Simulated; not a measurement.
Computed with an electronic-structure code on PBE0-D4/def2-TZVP structures; ΔE is electronic, products minus reactants. CBS: MP2 limit from def2 TZ/QZ plus the TZ coupled-cluster correction, frozen cores. Functionals use def2-TZVPP. B3LYP here is the variant with VWN-RPA as its local correlation; programs differ in this. One conformer a species, not always the lowest.

Consider the substitution at a C–N bond: `C#CN(C)CN` + `BNC` → `BN(C)CN` + `C#CNC`.

`C#CN(C)CN`:

Cartesian coordinates in Å:
```
C -1.006 1.498 1.645
C -0.714 0.667 0.823
N -0.383 -0.229 -0.112
C -0.818 -1.593 0.124
C 0.984 -0.099 -0.654
N 1.318 1.199 -1.133
H -1.294 2.234 2.355
H -0.239 -2.089 0.915
H -1.869 -1.593 0.412
H -0.709 -2.165 -0.800
H 1.717 -0.390 0.111
H 1.049 -0.822 -1.472
H 1.310 1.875 -0.380
H 0.655 1.508 -1.833
```

`BNC`:

Cartesian coordinates in Å:
```
B 0.271 0.508 1.285
N -0.403 -0.173 0.288
C -0.011 -0.297 -1.096
H 1.295 1.069 1.014
H -0.189 0.517 2.391
H -1.265 -0.646 0.513
H 0.925 0.239 -1.249
H 0.142 -1.344 -1.378
H -0.764 0.127 -1.767
```

`BN(C)CN`:

```xyz
14

B     0.840    1.314    0.077
N     0.390    0.006    0.055
C     1.275   -1.127    0.218
C    -1.002   -0.429   -0.128
N    -1.990    0.581   -0.303
H     2.010    1.509    0.237
H     0.078    2.225   -0.061
H     0.987   -1.726    1.090
H     2.298   -0.782    0.353
H     1.237   -1.783   -0.659
H    -1.274   -1.040    0.741
H    -1.026   -1.098   -0.997
H    -2.027    1.202    0.495
H    -1.797    1.149   -1.117
```

`C#CNC`:

Cartesian coordinates in Å:
```
C 1.770 1.246 0.408
C 0.648 0.814 0.361
N -0.584 0.294 0.343
C -0.779 -0.984 -0.321
H 2.757 1.635 0.464
H -1.315 0.969 0.176
H -1.802 -1.319 -0.147
H -0.100 -1.717 0.116
H -0.594 -0.939 -1.400
```

```json
{"level": "PBE-D4", "ΔE (kJ/mol)": "10.5", "difference from CCSD(T)/CBS": "-1.1"}
{"level": "r2SCAN-D4", "ΔE (kJ/mol)": "11.7", "difference from CCSD(T)/CBS": "0.1"}
{"level": "PBE0-D4", "ΔE (kJ/mol)": "10.8", "difference from CCSD(T)/CBS": "-0.8"}
{"level": "B3LYP-D4", "ΔE (kJ/mol)": "12.5", "difference from CCSD(T)/CBS": "0.9"}
{"level": "ωB97X-V", "ΔE (kJ/mol)": "11.8", "difference from CCSD(T)/CBS": "0.2"}
{"level": "ωB97M-V", "ΔE (kJ/mol)": "11.4", "difference from CCSD(T)/CBS": "-0.2"}
{"level": "B2PLYP", "ΔE (kJ/mol)": "12.7", "difference from CCSD(T)/CBS": "1.1"}
{"level": "PBE", "ΔE (kJ/mol)": "10.0", "difference from CCSD(T)/CBS": "-1.6"}
{"level": "r2SCAN", "ΔE (kJ/mol)": "11.4", "difference from CCSD(T)/CBS": "-0.2"}
{"level": "PBE0", "ΔE (kJ/mol)": "10.2", "difference from CCSD(T)/CBS": "-1.4"}
{"level": "B3LYP", "ΔE (kJ/mol)": "11.7", "difference from CCSD(T)/CBS": "0.1"}
{"level": "HF/def2-TZVPP", "ΔE (kJ/mol)": "15.1", "difference from CCSD(T)/CBS": "3.5"}
{"level": "MP2/def2-TZVPP", "ΔE (kJ/mol)": "14.5", "difference from CCSD(T)/CBS": "2.9"}
{"level": "SCS-MP2/def2-TZVPP", "ΔE (kJ/mol)": "14.1", "difference from CCSD(T)/CBS": "2.5"}
{"level": "CCSD/def2-TZVPP", "ΔE (kJ/mol)": "11.8", "difference from CCSD(T)/CBS": "0.2"}
{"level": "CCSD(T)/def2-TZVPP", "ΔE (kJ/mol)": "11.9", "difference from CCSD(T)/CBS": "0.3"}
{"level": "HF/def2-QZVPP", "ΔE (kJ/mol)": "15.1", "difference from CCSD(T)/CBS": "3.5"}
{"level": "MP2/def2-QZVPP", "ΔE (kJ/mol)": "14.3", "difference from CCSD(T)/CBS": "2.7"}
{"level": "SCS-MP2/def2-QZVPP", "ΔE (kJ/mol)": "14.0", "difference from CCSD(T)/CBS": "2.4"}
{"level": "HF/CBS(def2)", "ΔE (kJ/mol)": "15.1", "difference from CCSD(T)/CBS": "3.5"}
{"level": "MP2/CBS(def2)", "ΔE (kJ/mol)": "14.2", "difference from CCSD(T)/CBS": "2.6"}
{"level": "CCSD/CBS(def2)", "ΔE (kJ/mol)": "11.5", "difference from CCSD(T)/CBS": "-0.1"}
{"level": "CCSD(T)/CBS", "ΔE (kJ/mol)": "11.6", "difference from CCSD(T)/CBS": "0"}
```

Largest T1 diagnostic among the species: 0.012.

CCSD(T)/CBS has its own doubt, a few kJ/mol and more with outer-core shells, so smaller differences from it don't rank the levels.

Wall times of runs on species here (9 to 14 atoms): PBE-D4/def2-TZVPP single point (4 runs), 0.9 to 3 s each; B3LYP-D4/def2-TZVPP single point (4 runs), 1.1 to 5.5 s each; wB97X-V/def2-TZVPP single point (4 runs), 2.5 to 8.5 s each; wB97M-V/def2-TZVPP single point (4 runs), 3 to 13 s each; MP2/def2-QZVPP single point (4 runs), 4.6 to 36 s each; PBE0-D4/def2-TZVP vibrational analysis (2 runs), 28 to 85 s each. They ran on 2 to 4 threads of AMD EPYC 9R45 or Arm Neoverse V2 (where recorded). Some hosts were shared with other jobs. The program was a development build.
